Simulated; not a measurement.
Spin states of PtH2, started bent 150. Each multiplicity (1, 3) was relaxed separately, from its own r2SCANh/def2-TZVP with def2 ECPs geometry; that of the singlet:

```xyz
3

Pt    -0.0038     0.0161    -0.7360
H      1.0254     0.0198     0.3633
H     -1.0216    -0.0360     0.3727
```

Charge 0. Energies are electronic, without zero-point terms. Runs at multiplicity 5 are not shown (unconverged, doubtful or too high), so this orders the listed states alone. The multiplicity alone is fixed; the spatial state is the one that the search reached.

Results with MP2/def2-TZVP with def2 ECPs (restricted for the singlet, unrestricted otherwise):

```tsv
state	ΔE (kcal/mol)	<S²> of the reference	point group	bonding	Hessian
singlet	0.0	0.00	C2v	same bonds, bent, 81°	minimum
triplet	50.1	2.02	C2v	same bonds, bent, 128°	minimum
```

- singlet: distances Pt1–H2 1.491 Å, Pt1–H3 1.491 Å; angles at Pt1 81°.
- triplet: distances Pt1–H2 1.567 Å, Pt1–H3 1.567 Å; angles at Pt1 128°.

Spin–orbit coupling is left out, which matters for heavy atoms.
